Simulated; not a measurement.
Input (wB97X-V/def2-TZVP):

Input:
```yaml
crystal:
  periodic: [false, false, false]
  atoms:
    - {symbol: Pb, position_ang: [-0.00000000, -0.00000000, -0.17080970]}
    - {symbol: O, position_ang: [0.00000000, 0.00000000, 1.75079948]}
basis:
  gaussian:
    orbitals: def2-TZVP
hamiltonian:
  xc: {name: wB97X-V}
relax: {f_tol: 0.003, max_steps: 100}
```

End of the output:

```
integrals: 0.06 GiB planned
176 factors; integrals over basis functions are off by at most 1.1e-5 eV
mean field: 0.26 GiB planned
mean field evaluation 1: about -7282.0516 eV, gradient 7.6e1 eV
mean field evaluation 2: about -7163.3573 eV, gradient 2.0e2 eV
mean field evaluation 4: about -7293.7731 eV, gradient 9.2e0 eV
mean field evaluation 8: about -7293.9245 eV, gradient 2.8e-1 eV
mean field evaluation 16: about -7293.9577 eV, gradient 3.5e-5 eV
mean field -7293.95771314 eV, -268.0480019357 hartree, gradient 3.5e-5 eV, S^2 0.000000; 0 other end points of the search recorded, 0 dependent functions left out
the calculation of the forces begins
reference -7293.95771144 eV, -268.0480018732 hartree; 15, 15 occupied and 66, 66 virtual orbitals, 568 factors
relax step   1: F+E_penalty+E_count = -7293.95771314 eV  Δ(F+E_penalty+E_count) = +0.000e0 eV  max|allowed force component| = 1.039e0 eV/Å  Δτ_max = 0.0000 Å  (33 SCF iters, accepted)
these checks for a lower state are left out or cut short: starts, cluster_reference, orbital_swaps, neighbouring_geometries, increment
integrals: 0.03 GiB planned
568 factors; their error is unknown
integrals: 0.06 GiB planned
176 factors; integrals over basis functions are off by at most 1.1e-5 eV
mean field: 0.26 GiB planned
mean field -7293.97292953 eV, -268.0485611280 hartree, gradient 2.1e-5 eV, S^2 0.000000; 0 other end points of the search recorded, 0 dependent functions left out
the calculation of the forces begins
reference -7293.97292782 eV, -268.0485610651 hartree; 15, 15 occupied and 66, 66 virtual orbitals, 568 factors
relax step   2: F+E_penalty+E_count = -7293.97292953 eV  Δ(F+E_penalty+E_count) = -1.522e-2 eV  max|allowed force component| = 2.652e-1 eV/Å  Δτ_max = 0.0187 Å  (35 SCF iters, accepted)
these checks for a lower state are left out or cut short: starts, cluster_reference, orbital_swaps, neighbouring_geometries, increment
integrals: 0.03 GiB planned
568 factors; their error is unknown
integrals: 0.06 GiB planned
176 factors; integrals over basis functions are off by at most 1.1e-5 eV
mean field: 0.26 GiB planned
mean field evaluation 32: about -7293.9739 eV, gradient 1.3e-5 eV
mean field -7293.97386356 eV, -268.0485954527 hartree, gradient 1.3e-5 eV, S^2 0.000000; 0 other end points of the search recorded, 0 dependent functions left out
the calculation of the forces begins
reference -7293.97386185 eV, -268.0485953899 hartree; 15, 15 occupied and 66, 66 virtual orbitals, 568 factors
relax step   3: F+E_penalty+E_count = -7293.97386356 eV  Δ(F+E_penalty+E_count) = -9.340e-4 eV  max|allowed force component| = 8.678e-4 eV/Å  Δτ_max = 0.0036 Å  (36 SCF iters, accepted)
integrals: 0.03 GiB planned
568 factors; their error is unknown
integrals: 0.06 GiB planned
176 factors; integrals over basis functions are off by at most 1.1e-5 eV
mean field: 0.26 GiB planned
mean field -7293.97386356 eV, -268.0485954527 hartree, gradient 1.6e-5 eV, S^2 0.000000; 1 other end points of the search recorded, 0 dependent functions left out
the calculation of the forces begins
reference -7293.97386185 eV, -268.0485953899 hartree; 15, 15 occupied and 66, 66 virtual orbitals, 568 factors
Total energy: -7293.97386185 eV, -268.0485953899 hartree
Atom 0 at    -0.000000     0.000000    -0.155652 Å, force    -0.000000    -0.000000     0.000868 eV/Å
Atom 1 at     0.000000    -0.000000     1.735642 Å, force    -0.000000     0.000000    -0.000868 eV/Å
Dipole moment:    -0.000000    -0.000000    -1.007483 e Å
```
